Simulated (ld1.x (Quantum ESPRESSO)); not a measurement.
## Building the ultrasoft potential for Be (Z = 4) (PBE, scalar-relativistic).

```json
{
  "Element": "beryllium (Be)",
  "Generator": "ld1.x (Quantum ESPRESSO) 7.5",
  "Type": "ultrasoft",
  "Functional": "PBE",
  "Relativity": "scalar-relativistic",
  "Frozen core": "[He]",
  "Valence charge": "2",
  "Reference configuration": "2s2 2p0",
  "Partial waves": "2s (bound): rcut 1.35, rcutus 1.65 bohr; 2s channel at 0.2 Ry: rcut 1.35, rcutus 1.65 bohr; 2p (bound, empty): rcut 4.05, rcutus 4.65 bohr; 2p channel at 1.15 Ry: rcut 4.05, rcutus 4.65 bohr; 3d channel at -0.15 Ry: rcut 2.70, rcutus 3.75 bohr",
  "Local potential": "all-electron potential smoothed inside 2.00 bohr (lloc = -1)",
  "Core correction": "none",
  "Augmentation charge": "PSQ, radius 0.95 bohr"
}
```

**Question.** Does the generator finish with these settings?

**Answer.** Yes, a potential is produced and its reference levels are reproduced.

**Question.** Is the overlap operator S = 1 + Σ q|β⟩⟨β| positive definite (Bessel basis up to 400 Ry)?

**Answer.** No: its lowest eigenvalue is -14.761, in the d channel, so the generalised eigenproblem breaks down once the basis is large enough.

**Question.** Tests: 2s1 2p0; 2s1.5 2p0; 2s1 2p1; 2s0 2p2; 2s0 2p1. Which has the largest error in its energy relative to the reference configuration, and how large is it?

**Answer.** 2s0 2p2, with +79 meV (all-electron minus pseudo) on +7.25 eV.

The ghost test of this file was not conclusive. Its overlap operator is not positive definite in a basis up to 400 Ry (lowest eigenvalue d -14.76), so the file is unfit for use: the generalised eigenproblem breaks down once the basis is large enough, and its test numbers describe a broken file.

Timing: the run behind this took 0.85 s (wall time) on one thread (processor not recorded).
